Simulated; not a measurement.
Reactions of FH2IO2Ti, SMILES `[OH][Ti]([OH])([F])[I]`.

Program: an electronic-structure code. Geometries: PBE0-D4/def2-TZVP. ΔE: electronic, gas phase. CCSD(T)/CBS adds triple-zeta CCSD(T) − MP2 to the extrapolated MP2 energy (def2 sets, frozen cores). This one scheme is used for every species. Functionals use def2-TZVPP. def2 core potentials past Kr. For Ga, I, Ti outer-core shells are correlated without core-valence functions, which leaves a few kJ/mol of doubt a bond. Scalar relativity is left out up to krypton. One conformer a species, not always the lowest.

```csv
reaction,MP2/CBS(def2) (eV),HF/CBS(def2) (eV),B2PLYP (eV)
`[OH][Ti]([OH])([F])[I]` + `[F][GaH][F]` → `[OH][Ti]([OH])([F])[F]` + `[F][GaH][I]`,-0.53,-0.78,-0.61
`[OH][Ti]([OH])([F])[I]` + H₂O → `[OH][Ti]([OH])([OH])[I]` + H–F,0.37,0.53,0.48
`[OH][Ti]([OH])([F])[I]` + `CC1=CC(C(F)(F)F)=[O+][Ti-]([F])([F])([F])[O]1` → `CC1=CC(C(F)(F)F)=[O+][Ti-]([OH])([OH])([F])[O]1` + `[F][Ti]([F])([F])[I]`,0.19,0.34,0.14
`[OH][Ti]([OH])([F])[I]` + H₂O → `[OH][Ti]([OH])([OH])[F]` + HI,0.46,0.15,0.28
`[OH][Ti]([OH])([F])[I]` + H–F → `[OH][Ti]([OH])([F])[F]` + HI,0.05,-0.41,-0.23
`[OH][Ti]([OH])([F])[I]` + CH₄ → `[CH3][Ti]([OH])([OH])[F]` + HI,1.94,1.78,1.92
`[OH][Ti]([OH])([F])[I]` + HCl → `[OH][Ti]([OH])([F])[Cl]` + HI,0.05,-0.17,-0.06
`[OH][Ti]([OH])([F])[I]` + NH₃ → `[NH2][Ti]([OH])([OH])[F]` + HI,1.00,0.80,0.90
```

Task: Give the CCSD(T)/CBS values in the same order. (An estimate is asked.)

Result: Computed: -0.63, 0.41, 0.19, 0.32, -0.12, 1.77, -0.04, 0.86 eV.

Largest T1 diagnostic: 0.024, for `[OH][Ti]([OH])([F])[Cl]`.

Wall times of runs on species here (2 to 20 atoms): PBE0-D4/def2-TZVPP single point (18 runs), 0.15 to 4 s each on 2 to 11 threads, plus one NVIDIA H100 GPU for 3 of the runs; PBE0-D4/def2-TZVP vibrational analysis (16 runs), 0.8 s to 2.5 min each on 2 to 4 threads, plus one NVIDIA H100 GPU for 2 of the runs. They ran on various AMD EPYC and Arm Neoverse processors (where recorded). Some hosts and some GPUs were shared with other jobs. The program was a development build.
